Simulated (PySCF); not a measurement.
C2HF3N (SMILES [NH+]#CC(F)(F)F), charge +1, singlet, at a GFN2-xTB geometry.

The PySCF input:
```python
from pyscf import gto, scf, dft, solvent

mol = gto.M(
    atom='''
C    -0.003579   -0.003884   -0.437017
C     0.008959    0.009723    1.094095
F     0.003499    1.239912   -0.856209
F     1.068177   -0.640323   -0.848217
F    -1.092436   -0.622119   -0.830686
N     0.018274    0.019832    2.231530
H     0.026637    0.028908    3.252825
''',
    basis='6-31g',
    charge=1,
    spin=0,
    verbose=4,
)

mf = dft.RKS(mol)
mf.xc = 'pbe'
mf = mf.PCM()
mf.with_solvent.method = 'IEF-PCM'
mf.with_solvent.eps = 78.3553
mf.kernel()
```

Question: What is the computed Mulliken (on the basis functions themselves) charges in atom order (PBE/6-31G, IEF-PCM(water) in PySCF)?

Answer: C1 0.78, C2 0.49, F3 -0.16, F4 -0.16, F5 -0.16, N6 -0.30, H7 0.50

Question: Give the HOMO energy at the level PBE/6-31G, IEF-PCM(water).

Answer: -11.00 eV

Question: Give the number of basis functions at the level PBE/6-31G, IEF-PCM(water).

Answer: 56

Question: Predict the total energy from PBE/6-31G, IEF-PCM(water).

Answer: -430.2844 Eh

Question: What is the computed HOMO-LUMO gap (PBE/6-31G, IEF-PCM(water))?

Answer: 7.02 eV
